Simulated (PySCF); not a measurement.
PySCF input:

```python
from pyscf import gto, scf, dft

mol = gto.M(
    atom='''
    O     0.84597041   -0.68243539   -0.03783429
    N     0.21645173    0.40634314   -0.02885563
    O    -1.03536567    0.32688515    0.06308297
    ''',
    basis='def2-tzvpd',
    charge=-1,
    spin=0,
    verbose=4,
)

mf = dft.RKS(mol, xc='bp86').density_fit(auxbasis='def2-universal-jkfit')
mf.grids.level = 3
mf.conv_tol = 1e-9
mf.max_cycle = 100
mf.max_memory = 1500
mf.kernel()
if not mf.converged:
    mf = mf.newton()
    mf.kernel(mf.make_rdm1())
mf.analyze()
```

Problem. Which total energy does the run end on?

Solution. -205.26853 Eh (BP86/def2-TZVPD).
